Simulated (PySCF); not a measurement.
## Telling isomers of C$_{9}$H$_{10}$O$_{2}$ apart by NMR

Method: PBE0/pcSseg-1 with gauge-including orbitals, B3LYP/pcJ-1 coupling constants (spin–dipole term left out of most H,H and C,H couplings), structure optimised with PBE0-D3(BJ)/def2-SVP, in PySCF (equivalent nuclei averaged, single conformer, no relativistic terms, in vacuum).

Referencing at the same level of theory: 1H (σ = 31.27 ppm), 13C (σ = 184.41 ppm) against TMS. Multiplet labels drop J under 1 Hz and among equivalent protons, and merge close values. Unscaled 3J(H,H) run several per cent high. Shifts are as computed. Against solution values, carbons near 30 ppm lie about +2 ppm off and those near 130 ppm about +5 ppm (rms about the fit 1.9 ppm; single classes can miss by 10 ppm). Of 1328 compounds with measured shifts, 309 miss one by over three times the rms of a fit or turn the order of signals round; such compounds aren't used in these exercises. Signals without a measured value on file couldn't be tested in this way; 1H shifts scatter by 0.2 ppm about their fit, and single ones miss by 0.5 ppm.

(1) Tabulate the signals of `CCOC(=O)c1ccccc1`, `COC(=O)c1cccc(C)c1` and their relative energies.

(2) What is the quickest way to tell CCOC(=O)c1ccccc1 from COC(=O)c1cccc(C)c1?

Answers

(1) 
```json
{"SMILES": "CCOC(=O)c1ccccc1", "carbon types": "2×C 5×CH 1×CH2 1×CH3", "δC": "169.4, 138.7, 136.4, 134.3, 133.3, 61.1, 15.8", "δH": "8.38 (m, 2H), 7.62 (m, 1H), 7.55 (m, 2H), 4.36 (q, 2H), 1.36 (t, 3H)", "E rel. (kcal/mol)": "0.0"}
{"SMILES": "COC(=O)c1cccc(C)c1", "carbon types": "3×C 4×CH 2×CH3", "δC": "170.1, 143.0, 139.2, 137.7, 133.6, 133.1, 132.4, 52.2, 23.1", "δH": "8.31 (t, 1H), 8.00 (m, 1H), 7.43 (m, 1H), 7.42 (m, 1H), 3.85 (s, 3H), 2.46 (s, 3H)", "E rel. (kcal/mol)": "0.5"}
```

Energies are electronic energies at PBE0/pcSseg-1 on these geometries, without zero-point or thermal terms, each for the one conformer computed, which needn't be the lowest.

(2) Count the carbon signals: 7 against 9. The first has an sp3 CH2 bonded to O at 61.1 ppm, the second a methyl carbon bonded to O (CH3) at 52.2 ppm. Their most deshielded carbons lie at 169.4 and 170.1 ppm.

Wall-clock times with 21 atoms in the input: PBE0/pcSseg-1 NMR shielding (2 runs), 26 to 36 s each; B3LYP/pcJ-1 indirect spin-spin coupling (2 runs), 56 to 75 s each. They ran on 2 threads of Intel Xeon 6975P-C or Intel Xeon Platinum 8488C. The times give a sense of scale, and aren't a controlled comparison. The hosts were shared with other jobs, which can slow a run.
